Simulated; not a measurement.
Species: Th74+. Configuration: [Ne] 3s2 3p4.

All-electron calculation, scalar-relativistic Kohn-Sham, r2SCAN, spin-polarised, spherical densities, finite nucleus; open shells are filled with parallel spins first (spin-orbit coupling, left out, can overturn this in heavy ions); meta-GGA in the generalised Kohn-Sham scheme; Fermi nuclear charge, rms radius 5.7848 fm. Program: a radial shooting solver on a logarithmic mesh with Libxc functionals.

Energy parts (hartree):
| part | energy |
|---|---|
| total | -19515.4025 |
| kinetic | 23681.2158 |
| electron-nucleus | -44629.5286 |
| Hartree | 1647.9069 |
| exchange-correlation | -214.9965 |

Orbitals (lengths in bohr, moments of r in powers of bohr):
orbital  occ.  eigenvalue (hartree)  <1/r>
1s up       1             -4287.555  117.9
1s down     1             -4287.000  117.9
2s up       1             -985.9722  28.08
2s down     1             -985.7616  28.08
2p up       3             -864.8199  23.72
2p down     3             -864.3938  23.71
3s up       1             -393.1579  11.10
3s down     1             -391.8371  11.09
3p up       3             -358.0132  9.874
3p down     1             -356.6932  9.866

The highest occupied level is 3p down at -9706.1 eV. Summed over all electrons, <r^2> = 0.1734 bohr^2, which gives a Langevin (diamagnetic) susceptibility term of -0.137 x 10^-6 cm^3/mol. The spin density at the nucleus is -2.9 e/bohr^3 (1s -434.4, 2s 204.5, 3s 227.1).

Time and hardware: the calculation behind this needed 0.07 s (wall time) on one thread (processor not recorded).
